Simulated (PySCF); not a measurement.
# Polarisability and C₆ of Cm(73+) (curium, charge +73)

[Ar] 3d5, high-spin 6S determinant. All numbers are calculated (PySCF 2.14, the spin-free X2C one-electron Hamiltonian (Gaussian nucleus), in an even-tempered Gaussian basis (17 s from 24 bohr⁻², ratio 2.5; 13 p from 31 bohr⁻², ratio 2.5; 7 d from 31 bohr⁻², ratio 2.5; 4 f from 120 bohr⁻², ratio 2.7; 3 g from 170 bohr⁻², ratio 2.7)). Coupled (time-dependent) response in atomic units; α is the mean over directions.

| method | mean α (bohr³) | C₆ (like pair) | S(−4) |
| --- | --- | --- | --- |
| UHF | 0.0007235 | 2.753e-05 | 3.788e-07 |
| PBE0 | 0.0007221 | 2.755e-05 | 3.746e-07 |

S(−4) is the Cauchy moment in α(ω) = α(0) + S(−4) ω² + …

α(iu) at PBE0:

```tsv
u (hartree)	α(iu) (bohr³)
0	0.0007221
7.00	0.0007044
14.0	0.0006581
28.0	0.0005373
42.0	0.0004367
56.0	0.0003675
70.0	0.0003202
105	0.0002489
140	0.0002053
210	0.0001477
350	8.428e-05
```

For an ion, C₆ is the dispersion term alone; charge-induced terms of lower order in 1/R come first.

Spin-orbit coupling, which splits the p, d and f shells strongly at this Z, is absent. Spin-orbit coupling is strong in this species (close to jj coupling), so the high-spin LS determinant is a model state, not a physical level.
